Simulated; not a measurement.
`C[O][Sn]([NH2])([O]C)[O]C` + H₂ → `C[O][SnH]([NH2])[O]C` + CH₃OH  (hydrogenolysis of the Sn–O bond)

Program: an electronic-structure code. Geometries: PBE0-D4/def2-TZVP. ΔE: electronic, gas phase. CCSD(T)/CBS is the MP2 limit (def2-TZVPP, def2-QZVPP) plus CCSD(T) − MP2 in def2-TZVPP, frozen cores. This one scheme is used for every species. DFT in def2-TZVPP. B3LYP here is the variant with VWN-RPA as its local correlation; programs differ in this. Elements past krypton have def2 core potentials. For Sn outer-core shells are correlated without core-valence functions, which leaves a few kJ/mol of doubt a bond. One conformer a species, not always the lowest.

| level | ΔE (kJ/mol) |
| --- | --- |
| PBE-D4 | 5.8 |
| B3LYP-D4 | 6.5 |
| MP2/def2-TZVPP | 13.8 |
| HF/def2-QZVPP | -16.8 |

Q: What does CCSD(T)/CBS give? (An estimate is asked.)

A: The calculation gave: +10.7 kJ/mol. The listed levels differ from it by -4.9, -4.2, 3.1, -27.5 kJ/mol.

Largest T1 diagnostic among the species: 0.014.

In def2-TZVPP, CCSD(T) changes the Hartree–Fock value by +25.1 kJ/mol (the triples alone add +7.1 kJ/mol) and MP2 changes it by +31.6 kJ/mol. From PBE to PBE0 (25 % exact exchange), in def2-TZVPP and without D4, ΔE moves by −7.4 kJ/mol.

CCSD(T)/CBS has its own doubt, a few kJ/mol and more with outer-core shells, so smaller differences from it don't rank the levels.

Wall times of runs on species here (2 to 19 atoms): PBE0-D4/def2-TZVPP single point (4 runs), 0.05 to 12 s each on 2 to 4 threads, plus one NVIDIA H100 GPU for 2 of the runs; CCSD(T)/def2-QZVPP single point (2 runs), 0.15 to 87 s each on 2 threads. The processor was AMD EPYC 7R13 (where recorded). Some hosts and some GPUs were shared, and the program was a development build.
